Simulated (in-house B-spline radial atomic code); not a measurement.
Ionisation energies along the 86-electron series, configuration [Xe] 4f14 5d10 5f6 6s2, as differences of self-consistent energies. NIST's values go from ground level to ground level; the uncertainty of those that are theory runs from under 0.1 % in few-electron ions to several per cent in heavy many-electron ones. Computed with a radial B-spline atomic code at the basis-set limit: non-relativistic Hartree-Fock, average of the configuration, point nuclei.

For ions that NIST doesn't list, the configuration is carried over from the isoelectronic series.

This level leaves out relativity, spin-orbit splitting included, which matters for heavy ions.

```tsv
ion	configuration after	ionisation energy (eV)	IE/(q+1)² (eV)	tabulated value (eV)	tabulated kind	computed minus tabulated (eV)
Md15+	[Xe] 4f14 5d10 5f5 6s2	295.8	1.1554	307	tabulated theory	-11.2
No16+	[Xe] 4f14 5d10 5f5 6s2	327.8	1.1341	341	tabulated theory	-13.2
Lr17+	[Xe] 4f14 5d10 5f5 6s2	?	?	?	tabulated theory	?
Rf18+	[Xe] 4f14 5d10 5f5 6s2	?	?	-	-	-
Db19+	[Xe] 4f14 5d10 5f5 6s2	431.2	1.078	-	-	-
Sg20+	[Xe] 4f14 5d10 5f5 6s2	468.1	1.0615	-	-	-
Bh21+	[Xe] 4f14 5d10 5f5 6s2	506.3	1.046	-	-	-
Hs22+	[Xe] 4f14 5d10 5f5 6s2	545.6	1.0314	-	-	-
Mt23+	[Xe] 4f14 5d10 5f5 6s2	586.1	1.0176	-	-	-
Ds24+	[Xe] 4f14 5d10 5f5 6s2	?	?	-	-	-
Rg25+	[Xe] 4f14 5d10 5f5 6s2	670.7	0.99222	-	-	-
```

Fill in the row of Lr17+.

ionisation energy (eV): 361.0; IE/(q+1)² (eV): 1.1142; tabulated value (eV): 374; computed minus tabulated (eV): -13.0.

Fill in the row of Rf18+.

ionisation energy (eV): 395.5; IE/(q+1)² (eV): 1.0956.

Fill in the row of Ds24+.

ionisation energy (eV): 627.9; IE/(q+1)² (eV): 1.0046.

Run times: 22 timed runs behind this took 0.08 to 0.28 s of wall time each (median 0.13 s), on one thread (processor not recorded).
